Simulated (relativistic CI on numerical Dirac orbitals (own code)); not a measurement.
# Energy levels of Mc⁴⁴⁺

Computed by Dirac-Coulomb-Breit CI, KLI orbitals optimised for each configuration, QED by a radiative potential, unscaled Slater integrals (own radial code, finite nucleus).

Configuration list (outside the closed core [Kr] 4d10 4f14): 5s²5p⁶5d³, 5s²5p⁶5d²5f, 5s²5p⁵5d⁴, 5s²5p⁶5d²5g, 5s²5p⁶5d²6s, 5s²5p⁵5d³5f, 5s5p⁶5d⁴, 5s²5p⁶5d5f6s, 5s²5p⁵5d³5g, 5s²5p⁶5d²6p, 5s5p⁶5d³5f, 5s²5p⁶5d5f5g, 5s²5p⁶5d²6d, 5s5p⁶5d³5g, 5s²5p⁶5d²7s, 5s²5p⁶5d²6g, 5s5p⁶5d³6s, 5s²5p⁶5d²8s, 5s²5p⁶5d5f², 5s²5p⁶5f³, 5s²5p⁶5f²5g, 5s²5p⁶5f²6s, 5s²5p⁵5d5f³, 5s²5p⁶5d6s², 5s²5p⁶5f6s², 5s²5p⁶5g6s², 5s²5p⁵5d5f6s², 5s5p⁶5d²6s², 5s5p⁶5d5f6s², 5s5p⁶5d5g6s², 5s5p⁵5d²5f6s². Double excitations out of closed p, d and f shells are left out; levels of such configurations are missing from the list, as are those of other unlisted configurations, and high levels can miss mixing partners. These lack a partner that the ground configuration has and come out too high: 5s²5p⁵5d³5g, 5s²5p⁶5d²6p, 5s5p⁶5d³5f, 5s²5p⁶5d²6d, 5s5p⁶5d³5g.

The lowest level is 5s²5p⁶5d³ ²D3/2, with 42 % of that term; Hund's rules for 5s²5p⁶5d³ give ⁴F with J = 3/2, of which the calculation keeps J, while another term leads.

```tsv
No.	Configuration	Term	J	E (cm⁻¹)	%	Lifetime (s)	jj configuration (%)
1	5s²5p⁶5d³	²D	3/2	0	42		5d3/2^3 (99)
2	5s²5p⁶5d³	⁴F	5/2	358265	78	1.01e-06	5d3/2^2 5d5/2 (99)
3	5s²5p⁶5d³	⁴P	3/2	373081	38	1.30e-06	5d3/2^2 5d5/2 (99)
4	5s²5p⁶5d³	²H	9/2	388381	50		5d3/2^2 5d5/2 (99)
5	5s²5p⁶5d³	⁴P	1/2	389554	55	3.43e-06	5d3/2^2 5d5/2 (99)
6	5s²5p⁶5d³	²G	7/2	389740	50	2.67e-04	5d3/2^2 5d5/2 (99)
7	5s²5p⁶5d³	²D	5/2	458661	51	1.36e-05	5d3/2^2 5d5/2 (98)
8	5s²5p⁶5d³	⁴F	7/2	742372	72	5.95e-07	5d3/2 5d5/2^2 (99)
9	5s²5p⁶5d³	⁴F	9/2	758166	47	1.01e-06	5d3/2 5d5/2^2 (99)
10	5s²5p⁶5d³	⁴P	3/2	770215	40	5.48e-07	5d3/2 5d5/2^2 (99)
11	5s²5p⁶5d³	⁴P	5/2	778588	49	9.32e-07	5d3/2 5d5/2^2 (98)
12	5s²5p⁶5d³	²P	1/2	778850	55	7.98e-07	5d3/2 5d5/2^2 (99)
13	5s²5p⁶5d³	²H	11/2	785012	99	2.64e-06	5d3/2 5d5/2^2 (99)
14	5s²5p⁶5d³	²F	7/2	808339	73	2.06e-06	5d3/2 5d5/2^2 (99)
15	5s²5p⁶5d³	²F	5/2	809262	44	1.62e-06	5d3/2 5d5/2^2 (99)
16	5s²5p⁶5d³	²D	3/2	870238	85	1.18e-06	5d3/2 5d5/2^2 (99)
17	5s²5p⁶5d³	²G	9/2	1142857	46	5.27e-07	5d5/2^3 (99)
18	5s²5p⁶5d³	²P	3/2	1179554	45	5.07e-07	5d5/2^3 (99)
19	5s²5p⁶5d³	²D	5/2	1210491	57	4.53e-07	5d5/2^3 (99)
20	5p⁵5d⁴(3P)	⁴P°	3/2	1451114	20	4.88e-11	5p3/2^3 5d3/2^4 (98)
21	5p⁵5d⁴(3P)	⁴D°	5/2	1783826	28	5.15e-11	5p3/2^3 5d3/2^3 5d5/2 (98)
22	5p⁵5d⁴(5D)	⁴P°	1/2	1811920	27	2.95e-11	5p3/2^3 5d3/2^3 5d5/2 (99)
23	5p⁵5d⁴(3P)	⁴D°	7/2	1815433	24	5.53e-11	5p3/2^3 5d3/2^3 5d5/2 (97)
24	5p⁵5d⁴(3P)	²D°	3/2	1816672	26	5.50e-11	5p3/2^3 5d3/2^3 5d5/2 (98)
25	5p⁵5d⁴(3F)	⁴F°	9/2	1816918	27	6.11e-11	5p3/2^3 5d3/2^3 5d5/2 (98)
26	5p⁵5d⁴(3F)	⁴G°	11/2	1835300	30	1.02e-10	5p3/2^3 5d3/2^3 5d5/2 (99)
27	5p⁵5d⁴(1G)	²G°	7/2	1840689	22	3.89e-11	5p3/2^3 5d3/2^3 5d5/2 (97)
28	5p⁵5d⁴(1G)	²F°	5/2	1855993	24	4.83e-11	5p3/2^3 5d3/2^3 5d5/2 (97)
29	5p⁵5d⁴(3F)	⁴D°	3/2	1869947	22	3.71e-11	5p3/2^3 5d3/2^3 5d5/2 (95)
30	5p⁵5d⁴(3F)	⁴D°	5/2	1878988	24	4.09e-11	5p3/2^3 5d3/2^3 5d5/2 (97)
31	5p⁵5d⁴(3F)	²G°	9/2	1891432	32	9.63e-11	5p3/2^3 5d3/2^3 5d5/2 (98)
32	5p⁵5d⁴(3D)	²F°	7/2	1900251	25	6.61e-11	5p3/2^3 5d3/2^3 5d5/2 (97)
33	5p⁵5d⁴(1G)	²F°	5/2	1929579	32	1.64e-12	5p3/2^3 5d3/2^3 5d5/2 (79)
34	5p⁵5d⁴(1F)	²D°	3/2	1962697	33	1.23e-12	5p3/2^3 5d3/2^3 5d5/2 (78)
35	5p⁵5d⁴(5D)	⁴D°	1/2	1965036	33	7.63e-13	5p3/2^3 5d3/2^3 5d5/2 (85)
36	5d²(3F)5f	⁴H°	7/2	2142101	42	5.64e-10	5d3/2^2 5f5/2 (93)
37	5d²(3F)5f	⁴I°	9/2	2147562	53	1.01e-09	5d3/2^2 5f5/2 (93)
38	5p⁵5d⁴(5D)	⁶D°	7/2	2149424	30	4.73e-11	5p3/2^3 5d3/2^2 5d5/2^2 (92)
39	5p⁵5d⁴(5D)	⁶D°	9/2	2155864	28	8.75e-11	5p3/2^3 5d3/2^2 5d5/2^2 (95)
40	5p⁵5d⁴(5D)	⁶D°	3/2	2166975	22	3.20e-11	5p3/2^3 5d3/2^2 5d5/2^2 (93)
41	5p⁵5d⁴(5D)	⁴P°	1/2	2171571	34	7.18e-11	5p3/2^3 5d3/2^2 5d5/2^2 (99)
42	5p⁵5d⁴(3F)	⁴G°	11/2	2177312	34	1.06e-10	5p3/2^3 5d3/2^2 5d5/2^2 (98)
43	5p⁵5d⁴(5D)	⁴F°	5/2	2183564	23	5.71e-11	5p3/2^3 5d3/2^2 5d5/2^2 (95)
44	5p⁵5d⁴(3D)	⁴D°	7/2	2184693	29	4.59e-11	5p3/2^3 5d3/2^2 5d5/2^2 (89)
45	5p⁵5d⁴(3F)	⁴D°	5/2	2190145	35	3.68e-11	5p3/2^3 5d3/2^2 5d5/2^2 (83)
46	5p⁵5d⁴(3H)	⁴I°	13/2	2196497	45	6.99e-11	5p3/2^3 5d3/2^2 5d5/2^2 (99)
47	5p⁵5d⁴(3H)	⁴H°	9/2	2202518	26	3.52e-11	5p3/2^3 5d3/2^2 5d5/2^2 (89)
48	5p⁵5d⁴(3G)	⁴G°	11/2	2203837	30	1.38e-10	5p3/2^3 5d3/2^2 5d5/2^2 (97)
49	5p⁵5d⁴(3D)	⁴P°	3/2	2205379	26	3.71e-11	5p3/2^3 5d3/2^2 5d5/2^2 (91)
50	5p⁵5d⁴(3G)	⁴F°	7/2	2205418	27	3.53e-11	5p3/2^3 5d3/2^2 5d5/2^2 (94)
51	5p⁵5d⁴(3F)	⁴F°	5/2	2210999	21	5.38e-11	5p3/2^3 5d3/2^2 5d5/2^2 (97)
52	5p⁵5d⁴(1I)	²K°	15/2	2211161	54	6.62e-04	5p3/2^3 5d3/2^2 5d5/2^2 (100)
53	5p⁵5d⁴(3F)	²G°	9/2	2213453	28	4.36e-11	5p3/2^3 5d3/2^2 5d5/2^2 (93)
54	5d²(1D)5f	²P°	1/2	2218282	38	4.81e-13	5d3/2^2 5f5/2 (82)
55	5p⁵5d⁴(1G)	²H°	11/2	2218489	45	3.84e-11	5p3/2^3 5d3/2^2 5d5/2^2 (80)
56	5p⁵5d⁴(3P)	⁴D°	7/2	2218921	21	3.69e-11	5p3/2^3 5d3/2^2 5d5/2^2 (90)
57	5p⁵5d⁴(1G)	²G°	9/2	2228048	31	6.52e-11	5p3/2^3 5d3/2^2 5d5/2^2 (94)
58	5p⁵5d⁴(1G)	²F°	5/2	2232175	37	4.33e-11	5p3/2^3 5d3/2^2 5d5/2^2 (93)
59	5d²(1S)5f	²F°	5/2	2236154	36	9.71e-11	5d3/2^2 5f5/2 (89)
60	5p⁵5d⁴(1I)	²I°	13/2	2242376	56	1.10e-10	5p3/2^3 5d3/2^2 5d5/2^2 (99)
61	5p⁵5d⁴(3P)	⁴D°	7/2	2242464	29	3.10e-11	5p3/2^3 5d3/2^2 5d5/2^2 (84)
62	5p⁵5d⁴(3F)	⁴F°	3/2	2245988	30	1.72e-11	5p3/2^3 5d3/2^2 5d5/2^2 (89)
63	5p⁵5d⁴(3F)	⁴G°	11/2	2264327	45	1.45e-10	5p3/2^3 5d3/2^2 5d5/2^2 (95)
64	5p⁵5d⁴(3D)	²D°	3/2	2267389	33	3.99e-11	5p3/2^3 5d3/2^2 5d5/2^2 (84)
65	5p⁵5d⁴(1G)	²F°	5/2	2277372	24	3.05e-11	5p3/2^3 5d3/2^2 5d5/2^2 (82)
66	5p⁵5d⁴(3H)	²H°	9/2	2278394	24	3.40e-11	5p3/2^3 5d3/2^2 5d5/2^2 (86)
67	5p⁵5d⁴(3F)	⁴D°	1/2	2287312	59	2.67e-11	5p3/2^3 5d3/2^2 5d5/2^2 (96)
68	5p⁵5d⁴(3F)	⁴D°	3/2	2290649	28	3.15e-11	5p3/2^3 5d3/2^2 5d5/2^2 (94)
69	5s²5p⁵5d⁴	²F°	5/2	2292122	24	5.68e-11	5p3/2^3 5d3/2^2 5d5/2^2 (96)
70	5p⁵5d⁴(3P)	⁴D°	7/2	2300172	23	3.09e-11	5p3/2^3 5d3/2^2 5d5/2^2 (91)
```

Energies count from the lowest computed level; ° marks odd parity; lifetimes are radiative, by E1, M1, E2, M2, E3 decay to levels of this space only; some are left blank where a channel outside the calculation adds to the decay or the decay crosses a small, uncertain gap. Percentages are summed over parent terms; the parents shown are those of the largest component, closed shells are left out there. Filled j subshells are mostly left out of the jj labels.

The mean weight of the leading LS term, summed over parents, in these 70 levels is 38 %, and that of the leading jj configuration (from the same eigenvectors) 94 %, so jj coupling describes them better and the LS labels are nominal.

At this charge energies of transitions that change n are usually good to better than 1 %, and those within a shell (Δn = 0) to a few per cent.

LS names give the leading component of a level, which can be under half, so a name can repeat, a term be missing and a line seem to break the LS rules.

Timing: the run behind this needed 9.8 s of wall time on one thread of Arm Neoverse V2. The host was shared with other jobs.
